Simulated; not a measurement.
The numbers below are computed, except where a source is named.
Species: Fr54+. Configuration: [Ar] 3d10 4s2 4p3.

Code: a radial shooting solver on a logarithmic mesh with Libxc functionals. Model: scalar-relativistic Kohn-Sham, BLYP, spin-polarised, spherical densities, finite nucleus; open shells are filled with parallel spins first (spin-orbit coupling, left out, can overturn this in heavy ions); Fermi nuclear charge, rms radius 5.6951 fm.

Energy parts (eV):
total: -598245.43
kinetic: 696807.07
electron-nucleus: -1392907.08
Hartree: 106292.12
exchange-correlation: -8437.55

Orbitals (lengths in bohr, moments of r in powers of bohr):
[
 {"orbital": "1s up", "occ.": "1", "eigenvalue (eV)": "-104355.1", "<r^4>": "2.624e-07", "<r>": "0.01480"},
 {"orbital": "1s down", "occ.": "1", "eigenvalue (eV)": "-104351.0", "<r^4>": "2.624e-07", "<r>": "0.01480"},
 {"orbital": "2s up", "occ.": "1", "eigenvalue (eV)": "-21540.53", "<r^4>": "0.00003662", "<r>": "0.06213"},
 {"orbital": "2s down", "occ.": "1", "eigenvalue (eV)": "-21538.30", "<r^4>": "0.00003661", "<r>": "0.06213"},
 {"orbital": "2p up", "occ.": "3", "eigenvalue (eV)": "-18686.57", "<r^4>": "0.00003159", "<r>": "0.05707"},
 {"orbital": "2p down", "occ.": "3", "eigenvalue (eV)": "-18683.19", "<r^4>": "0.00003159", "<r>": "0.05707"},
 {"orbital": "3s up", "occ.": "1", "eigenvalue (eV)": "-7438.306", "<r^4>": "0.001215", "<r>": "0.1580"},
 {"orbital": "3s down", "occ.": "1", "eigenvalue (eV)": "-7434.677", "<r^4>": "0.001212", "<r>": "0.1580"},
 {"orbital": "3p up", "occ.": "3", "eigenvalue (eV)": "-6626.475", "<r^4>": "0.001360", "<r>": "0.1601"},
 {"orbital": "3p down", "occ.": "3", "eigenvalue (eV)": "-6622.369", "<r^4>": "0.001356", "<r>": "0.1600"},
 {"orbital": "3d up", "occ.": "5", "eigenvalue (eV)": "-5889.922", "<r^4>": "0.001005", "<r>": "0.1445"},
 {"orbital": "3d down", "occ.": "5", "eigenvalue (eV)": "-5886.137", "<r^4>": "0.001001", "<r>": "0.1445"},
 {"orbital": "4s up", "occ.": "1", "eigenvalue (eV)": "-3606.785", "<r^4>": "0.01690", "<r>": "0.3136"},
 {"orbital": "4s down", "occ.": "1", "eigenvalue (eV)": "-3588.543", "<r^4>": "0.01693", "<r>": "0.3135"},
 {"orbital": "4p up", "occ.": "3", "eigenvalue (eV)": "-3301.542", "<r^4>": "0.01996", "<r>": "0.3248"},
 {"orbital": "4p down", "occ.": "0", "eigenvalue (eV)": "-3283.269", "<r^4>": "0.02005", "<r>": "0.3249"}
]

The highest occupied level is 4p up at -3301.5 eV. The electron density at the nucleus is 4.469e+06 e/bohr^3 (large components only). The spin density at the nucleus is -126.8 e/bohr^3 (1s -103.8, 2s 28.8, 3s 11.5, 4s -63.4). Summed over all electrons, <r^2> = 1.091 bohr^2, which gives a Langevin (diamagnetic) susceptibility term of -0.864 x 10^-6 cm^3/mol. Spin moment in Bohr magnetons: 3.

Time and hardware: the calculation behind this took 0.18 s of wall time on one thread (processor not recorded).
